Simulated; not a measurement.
# Nudged elastic band run: C2H8AlCl

Input file:

```yaml
crystal:
  periodic: [false, false, false]
  atoms:
    - { symbol: Al, position_ang: [0.024509, 0.896864, -0.59546] }
    - { symbol: H, position_ang: [-0.008305, -0.408384, 2.123133] }
    - { symbol: C, position_ang: [1.761555, 0.045605, -0.963389] }
    - { symbol: H, position_ang: [1.705261, -1.063171, -0.930181] }
    - { symbol: H, position_ang: [2.110713, 0.321408, -1.983638] }
    - { symbol: H, position_ang: [2.549769, 0.377889, -0.256104] }
    - { symbol: C, position_ang: [-1.740296, 0.107918, -0.969934] }
    - { symbol: H, position_ang: [-1.744917, -0.994576, -0.830565] }
    - { symbol: H, position_ang: [-2.541879, 0.544697, -0.338609] }
    - { symbol: H, position_ang: [-2.023692, 0.297744, -2.029908] }
    - { symbol: Cl, position_ang: [0.063046, 2.91682, 0.14249] }
    - { symbol: H, position_ang: [0.004037, 0.337488, 2.298666] }
basis:
  gaussian: { orbitals: def2-SVP }
hamiltonian:
  xc: revpbe
neb:
  order_check: false
  images: 4
  f_tol: 0.05
  max_iterations: 60
  climbing: false
  final_atoms:
    - { symbol: Al, position_ang: [0.01574677, 0.91903904, -0.60820729] }
    - { symbol: H, position_ang: [0.02794674, -0.49785482, 2.3100675] }
    - { symbol: C, position_ang: [1.7474929, 0.07983887, -1.02473736] }
    - { symbol: H, position_ang: [1.69124574, -1.02941133, -1.00864882] }
    - { symbol: H, position_ang: [2.07342763, 0.36944999, -2.04898978] }
    - { symbol: H, position_ang: [2.55089568, 0.40073919, -0.32981468] }
    - { symbol: C, position_ang: [-1.74335108, 0.13262735, -1.01435335] }
    - { symbol: H, position_ang: [-1.84928978, -0.86954232, -0.54388462] }
    - { symbol: H, position_ang: [-2.58837083, 0.76340903, -0.67085594] }
    - { symbol: H, position_ang: [-1.85953119, -0.02261621, -2.10988633] }
    - { symbol: Cl, position_ang: [0.05963764, 2.87757555, 0.27711957] }
    - { symbol: H, position_ang: [0.03395078, 0.25704765, 2.43869209] }
  initial_path:
    images:
      - { positions_ang: [[0.024509, 0.896864, -0.59546], [-0.008305, -0.408384, 2.123133], [1.761555, 0.045605, -0.963389], [1.705261, -1.063171, -0.930181], [2.110713, 0.321408, -1.983638], [2.549769, 0.377889, -0.256104], [-1.740296, 0.107918, -0.969934], [-1.744917, -0.994576, -0.830565], [-2.541879, 0.544697, -0.338609], [-2.023692, 0.297744, -2.029908], [0.063046, 2.91682, 0.14249], [0.004037, 0.337488, 2.298666]] }
      - { positions_ang: [[0.01443286, 0.53543774, -0.35941811], [-0.00617472, -0.26201961, 2.03560314], [1.73953373, 0.03144778, -0.97329647], [1.83731218, -1.05106776, -1.02912118], [1.89507711, 0.40746503, -1.97259595], [2.5202057, 0.44131014, -0.30785057], [-1.72637536, 0.07006273, -0.97884277], [-1.95366434, -0.96508379, -0.81079451], [-2.44884335, 0.6818777, -0.47160549], [-1.81519053, 0.21237007, -2.05039405], [0.08337217, 2.70054528, 0.42043712], [0.02011555, 0.57795669, 2.16437984]] }
      - { positions_ang: [[0.00435672, 0.17401148, -0.12337621], [-0.00404443, -0.11565522, 1.94807328], [1.71751246, 0.01729055, -0.98320393], [1.96936336, -1.03896453, -1.12806136], [1.67944123, 0.49352206, -1.96155391], [2.4906424, 0.50473129, -0.35959714], [-1.71245472, 0.03220746, -0.98775154], [-2.16241169, -0.93559157, -0.79102402], [-2.3558077, 0.81905841, -0.60460197], [-1.60668907, 0.12699614, -2.0708801], [0.10369834, 2.48427056, 0.69838423], [0.03619409, 0.81842538, 2.03009367]] }
      - { positions_ang: [[0.00260427, 0.17844648, -0.12592567], [0.00320592, -0.13354938, 1.98546018], [1.71470003, 0.02413733, -0.9954736], [1.96656031, -1.03221259, -1.14375493], [1.67198415, 0.50313046, -1.97462426], [2.49086774, 0.50930133, -0.37433927], [-1.71306574, 0.03714932, -0.99663541], [-2.18328624, -0.91058484, -0.73368794], [-2.36510606, 0.86280081, -0.67105136], [-1.57385691, 0.0629241, -2.08687577], [0.10301667, 2.47642167, 0.72531015], [0.04217685, 0.80233731, 2.05809889]] }
      - { positions_ang: [[0.00917552, 0.54874276, -0.36706648], [0.01557633, -0.3157021, 2.14776384], [1.73109647, 0.0519881, -1.01010548], [1.82890302, -1.03081196, -1.07620187], [1.87270589, 0.43629022, -2.01180702], [2.52088171, 0.45502026, -0.35207698], [-1.72820841, 0.08488834, -1.00549438], [-2.01628801, -0.89006358, -0.63878628], [-2.47673844, 0.81310492, -0.67095365], [-1.71669405, 0.02015395, -2.09838105], [0.08132715, 2.67699861, 0.50121486], [0.03806382, 0.52969248, 2.24839549]] }
      - { positions_ang: [[0.01574677, 0.91903904, -0.60820729], [0.02794674, -0.49785482, 2.3100675], [1.7474929, 0.07983887, -1.02473736], [1.69124574, -1.02941133, -1.00864882], [2.07342763, 0.36944999, -2.04898978], [2.55089568, 0.40073919, -0.32981468], [-1.74335108, 0.13262735, -1.01435335], [-1.84928978, -0.86954232, -0.54388462], [-2.58837083, 0.76340903, -0.67085594], [-1.85953119, -0.02261621, -2.10988633], [0.05963764, 2.87757555, 0.27711957], [0.03395078, 0.25704765, 2.43869209]] }
```

Command:

```bash
$ dft run input.yaml --threads 2 --pin off --max-ram 3072MiB --backend cpu --events-out ev --progress --plain --runs-dir out
```

Output, in part (warnings, iteration lines, the closing report on the highest movable image, with atoms numbered from 0):

```
NEB end point (image 0): max|allowed force component| = 1.153e-2 eV/Å (the criterion of neb.relax_end_points is 1.000e-2)
NEB end point (image 5): max|allowed force component| = 8.754e-3 eV/Å (the criterion of neb.relax_end_points is 1.000e-2)
NEB iter   1: max|band force component| = 3.191e0 eV/Å  barrier→ = 1.3433 eV  barrier← = 1.3417 eV  Δτ_max = 0.2000 Å  (158 SCF iters)
NEB iter   2: max|band force component| = 2.176e0 eV/Å  barrier→ = 0.6352 eV  barrier← = 0.6336 eV  Δτ_max = 0.2000 Å  (109 SCF iters)
NEB iter   3: max|band force component| = 1.213e0 eV/Å  barrier→ = 0.3173 eV  barrier← = 0.3157 eV  Δτ_max = 0.2000 Å  (109 SCF iters)
NEB iter   4: max|band force component| = 4.491e-1 eV/Å  barrier→ = 0.1118 eV  barrier← = 0.1102 eV  Δτ_max = 0.1451 Å  (106 SCF iters)
NEB iter   5: max|band force component| = 2.040e-1 eV/Å  barrier→ = 0.0482 eV  barrier← = 0.0466 eV  Δτ_max = 0.1637 Å  (104 SCF iters)
NEB iter   6: max|band force component| = 2.711e-1 eV/Å  barrier→ = 0.0151 eV  barrier← = 0.0135 eV  Δτ_max = 0.0828 Å  (106 SCF iters)
NEB iter   7: max|band force component| = 5.189e-1 eV/Å  barrier→ = 0.0187 eV  barrier← = 0.0171 eV  Δτ_max = 0.0414 Å  (109 SCF iters)
NEB iter   8: max|band force component| = 3.214e-2 eV/Å  barrier→ = 0.0047 eV  barrier← = 0.0031 eV  Δτ_max = 0.0000 Å  (217 SCF iters)
Total energy: -21313.76498686 eV, -783.2664162784 hartree
Atom 0 at     0.023077     0.872970    -0.457238 Å, force     0.004180     0.032657    -0.020649 eV/Å
Atom 1 at     0.000758    -0.397843     1.805868 Å, force    -0.000125    -0.024468     0.010114 eV/Å
Atom 2 at     1.748970     0.051993    -0.928991 Å, force     0.015041    -0.022629     0.025962 eV/Å
Atom 3 at     1.706297    -1.058138    -0.895639 Å, force     0.001901     0.006667    -0.003872 eV/Å
Atom 4 at     2.030831     0.329187    -1.969069 Å, force     0.001199     0.007088    -0.005128 eV/Å
Atom 5 at     2.576142     0.388028    -0.269774 Å, force    -0.000428     0.001701    -0.006005 eV/Å
Atom 6 at    -1.735459     0.121899    -0.926775 Å, force    -0.014234    -0.013934     0.022481 eV/Å
Atom 7 at    -1.798963    -0.959087    -0.674131 Å, force    -0.003713     0.005950    -0.006346 eV/Å
Atom 8 at    -2.573464     0.645044    -0.422113 Å, force    -0.005812    -0.004120    -0.001997 eV/Å
Atom 9 at    -1.909427     0.198862    -2.023154 Å, force     0.005028     0.010385     0.001850 eV/Å
Atom 10 at     0.071775     2.849573     0.403661 Å, force    -0.002076    -0.000777    -0.019074 eV/Å
Atom 11 at     0.019265     0.337814     2.023856 Å, force    -0.000960     0.001480     0.002663 eV/Å
Dipole moment:    -0.010179    -0.432462    -0.050207 e Å
```

The forces met the threshold. The top lies less than 8 meV above the higher end, about what the thresholds resolve: the motion is nearly free. No image climbed, so the highest image needn't sit at the top of the path.

Final band:

```json
{"image": "0", "path coordinate (Å)": "0.00", "energy (kJ/mol)": "0.0"}
{"image": "1", "path coordinate (Å)": "0.30", "energy (kJ/mol)": "0.1"}
{"image": "2", "path coordinate (Å)": "0.60", "energy (kJ/mol)": "0.5"}
{"image": "3", "path coordinate (Å)": "0.90", "energy (kJ/mol)": "0.4"}
{"image": "4", "path coordinate (Å)": "1.20", "energy (kJ/mol)": "0.3"}
{"image": "5", "path coordinate (Å)": "1.50", "energy (kJ/mol)": "0.2"}
```

Time of the run: 55 s on 2 threads of Arm Neoverse V2 (shared host), peak memory 0.14 GiB.
